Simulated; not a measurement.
`C[CH]1[SiH2][GeH2]1` and `[CH2]1[SiH2][GeH2]1` differ in one atom or group.

PBE0-D4/def2-TZVP geometries, multiplicity 1.

Scalar relativity is left out up to krypton.

```tsv
property	`C[CH]1[SiH2][GeH2]1`
HOMO energy (ωB97M-V/def2-TZVPP) / eV	-8.46
HOMO–LUMO gap (PBE/def2-TZVPP) / eV	4.43
size of the dipole moment (ωB97M-V/def2-TZVPP) / D	0.49
HOMO–LUMO gap (PBE0/def2-TZVPP) / eV	6.22
LUMO energy (ωB97M-V/def2-TZVPP) / eV	1.44
LUMO energy (PBE0/def2-TZVPP) / eV	-0.24
```

**Question.** Give the same properties after the change, and the shifts. (Best estimate.)

**Answer.** Computed: 
| property | `[CH2]1[SiH2][GeH2]1` | shift |
| --- | --- | --- |
| HOMO energy (ωB97M-V/def2-TZVPP) / eV | -8.60 | -0.14 |
| HOMO–LUMO gap (PBE/def2-TZVPP) / eV | 4.53 | 0.10 |
| size of the dipole moment (ωB97M-V/def2-TZVPP) / D | 0.30 | -0.19 |
| HOMO–LUMO gap (PBE0/def2-TZVPP) / eV | 6.33 | 0.11 |
| LUMO energy (ωB97M-V/def2-TZVPP) / eV | 1.43 | -0.01 |
| LUMO energy (PBE0/def2-TZVPP) / eV | -0.27 | -0.03 |

Dipoles are sizes alone; their direction can turn.

Positive LUMOs are unbound, so they and the gaps depend on the basis.

Wall times of runs on species here (9 to 12 atoms): PBE0-D4/def2-TZVPP single point (2 runs), 2.3 to 3.6 s each; PBE0-D4/def2-TZVP vibrational analysis, 2 min. They ran on 4 threads of Intel Xeon 6975P-C (where recorded). Some hosts were shared, so the times are rough. The program was a development build.
